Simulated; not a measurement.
A set of 12 reactions (isomerisation), with CCSD(T)/CBS values in kJ/mol:

| reaction | ΔE |
| --- | --- |
| `[Cl][Al]1[CH2][CH2]1` → `C=[CH][AlH][Cl]` | -97.0 |
| `O[SiH2]/C=C/Cl` → `Cl[SiH]1CCO1` | -119.8 |
| `C#COCF` → `FC1C=CO1` | -74.5 |
| `CO[SiH2]OC` → `CC(O)O[SiH3]` | 88.5 |
| `CB1C=C1CF` → `B/C=C(\F)C=C` | 24.0 |
| `CNCN` → `CNNC` | 104.0 |
| `C=C(F)I` → `F/C=C\I` | -4.0 |
| `[SiH3][SiH2]CS` → `C[SiH2]S[SiH3]` | -181.8 |
| `CC[SiH2][SnH3]` → `C[SiH2][SnH2][CH3]` | -36.7 |
| `COC#N` → `C=NC=O` | -27.8 |
| `[CH3][Al]1[CH2][O]1` → `C=C[O][AlH2]` | -60.5 |
| `C[C@@H]1O[C@H]1C` → `C=C(C)CO` | -29.9 |

Gas-phase electronic energies from the program, PBE0-D4/def2-TZVP geometries. CCSD(T)/CBS adds triple-zeta CCSD(T) − MP2 to the extrapolated MP2 energy (def2 sets, frozen cores). Double bonds are as drawn, so ΔE can hold a change between cis and trans. DFT in def2-TZVPP. B3LYP here is the variant with VWN-RPA as its local correlation; programs differ in this. def2 core potentials past Kr. For I, Sn outer-core shells are correlated without core-valence functions, which leaves a few kJ/mol of doubt a bond. Each species was taken in one conformer, which may not be the lowest.

Problem. Give the mean, mean absolute and largest difference (level minus CCSD(T)/CBS, kJ/mol) for: PBE-D4, r2SCAN-D4, PBE0-D4, B3LYP-D4, ωB97X-V, ωB97M-V, PBE, B3LYP, HF/def2-TZVPP, SCS-MP2/def2-TZVPP, MP2/def2-QZVPP, SCS-MP2/def2-QZVPP, MP2/CBS(def2), CCSD/CBS(def2). (An estimate is asked.)

Solution. The calculation gave: 
```json
{"level": "PBE-D4", "mean": "2.3", "mean absolute": "9.9", "largest": "17.9"}
{"level": "r2SCAN-D4", "mean": "1.3", "mean absolute": "6.1", "largest": "13.8"}
{"level": "PBE0-D4", "mean": "1.9", "mean absolute": "9.7", "largest": "16.5"}
{"level": "B3LYP-D4", "mean": "-0.7", "mean absolute": "6.5", "largest": "-11.3"}
{"level": "ωB97X-V", "mean": "1.4", "mean absolute": "7.6", "largest": "18.1"}
{"level": "ωB97M-V", "mean": "0.8", "mean absolute": "4.7", "largest": "12.3"}
{"level": "PBE", "mean": "3.0", "mean absolute": "10.0", "largest": "19.4"}
{"level": "B3LYP", "mean": "0.6", "mean absolute": "6.1", "largest": "11.9"}
{"level": "HF/def2-TZVPP", "mean": "-4.0", "mean absolute": "14.2", "largest": "-52.5"}
{"level": "SCS-MP2/def2-TZVPP", "mean": "2.0", "mean absolute": "3.9", "largest": "11.5"}
{"level": "MP2/def2-QZVPP", "mean": "2.8", "mean absolute": "6.4", "largest": "-12.5"}
{"level": "SCS-MP2/def2-QZVPP", "mean": "1.7", "mean absolute": "3.9", "largest": "9.4"}
{"level": "MP2/CBS(def2)", "mean": "2.6", "mean absolute": "6.8", "largest": "-14.3"}
{"level": "CCSD/CBS(def2)", "mean": "0.3", "mean absolute": "2.1", "largest": "5.0"}
```

The largest T1 diagnostic in the set is 0.016, for `C=NC=O` (customary mark 0.02).

CCSD(T)/CBS is a level of theory with its own doubt, and the functionals carry their triple-zeta basis error, so these figures describe this set and don't rank the functionals.

Wall times of runs on species here (6 to 14 atoms): PBE-D4/def2-TZVPP single point (24 runs), 0.85 to 4.4 s each on 2 to 4 threads, plus one NVIDIA H100 GPU for 2 of the runs; B3LYP-D4/def2-TZVPP single point (24 runs), 1.1 to 6 s each on 2 to 4 threads, plus one NVIDIA H100 GPU for 2 of the runs; wB97X-V/def2-TZVPP single point (24 runs), 2.3 to 11 s each on 2 to 4 threads, plus one NVIDIA H100 GPU for 2 of the runs; wB97M-V/def2-TZVPP single point (24 runs), 2.8 to 16 s each on 2 to 4 threads, plus one NVIDIA H100 GPU for 2 of the runs; PBE0-D4/def2-TZVP relaxation (24 runs), 8 to 57 s each on 2 to 4 threads, plus one NVIDIA H100 GPU for 2 of the runs; PBE0-D4/def2-TZVP vibrational analysis (13 runs), 31 s to 3.4 min each on 2 to 4 threads. They ran on various AMD EPYC, Arm Neoverse and Intel Xeon processors (where recorded). Some hosts and some GPUs were shared with other jobs. The program was a development build.
